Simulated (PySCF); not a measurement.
# Bh(85+): ionisation energy

Bh(85+) [Ar] 3d4 [3d3/2^4, M_J = 0] → Bh(86+) [Ar] 3d3 [3d3/2^3, M_J = 3/2], as a difference of total energies. All numbers are calculated (PySCF 2.14, the two-component X2C-1e Hamiltonian, in an even-tempered Gaussian basis (14 s from 37 bohr⁻², ratio 2.8; 13 p from 48 bohr⁻², ratio 2.8; 8 d from 48 bohr⁻², ratio 2.8; 3 f from 150 bohr⁻², ratio 3)). Correlated levels: [Ne] frozen; the 58 highest virtual spinors dropped. "Screened" scales the spin-orbit matrix elements by Boettger's factors to mimic the two-electron term; Breit and QED terms are absent.

| method | ionisation energy (eV) |
| --- | --- |
| GHF (spin-free) | 12396.5 |
| GMP2 (spin-free) | 12396.7 |
| GHF (screened spin-orbit) | 12625.1 |
| GMP2 (screened spin-orbit) | 12626.1 |

Breit and QED terms and the two-electron picture change are absent.

The spin-free rows relax to the high-spin LS determinant and lack the spin-orbit shift.

The labels give the starting determinants; with spin-orbit coupling the two ends relaxed to ⟨J²⟩ = 0.00, ⟨L²⟩ = 2.75, ⟨S²⟩ = 2.75 and ⟨J²⟩ = 3.75, ⟨L²⟩ = 7.64, ⟨S²⟩ = 2.31.

For comparison: 12610 ± 220 eV (theoretical estimate listed by NIST; NIST Atomic Spectra Database, ionization energies).
